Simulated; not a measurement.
Spin polarisation of the 7s1 shell in the lawrencium ion Lr2+. Start: [Rn] 5f14 7s(up 0.5, down 0.5); electrons of 7s are moved from spin down to spin up, other shells keep equal spins. Calculated with a radial shooting solver on a logarithmic mesh with Libxc functionals: non-relativistic Kohn-Sham, PBEsol, spin-polarised, spherical densities, point nucleus.

| moment (Bohr magnetons) | E - E(0) (eV) | e(7s up) (eV) | e(7s down) (eV) | 5f down minus up (eV) | 6p down minus up (eV) | 6s down minus up (eV) |
|---|---|---|---|---|---|---|
| 0 | 0.000 | -15.241 | -15.241 | 0.000 | 0.000 | 0.000 |
| 0.25 | -0.016 | -15.365 | -15.110 | 0.009 | 0.034 | 0.021 |
| 0.5 | -0.063 | -15.479 | -14.980 | 0.017 | 0.069 | 0.042 |
| 0.75 | -0.140 | -15.582 | -14.865 | 0.026 | 0.105 | 0.064 |
| 1 | -0.245 | -15.670 | -14.567 | 0.035 | 0.142 | 0.087 |

At moment 1 the spin-polarisation energy is -0.245 eV and the 7s exchange splitting 1.103 eV, that is 1.103 eV per Bohr magneton; E = -I m^2/4 would give I = 0.981 eV.

Cost: 5 timed runs behind this needed 0.36 to 0.43 s of wall time each (median 0.43 s), on one thread (processor not recorded).
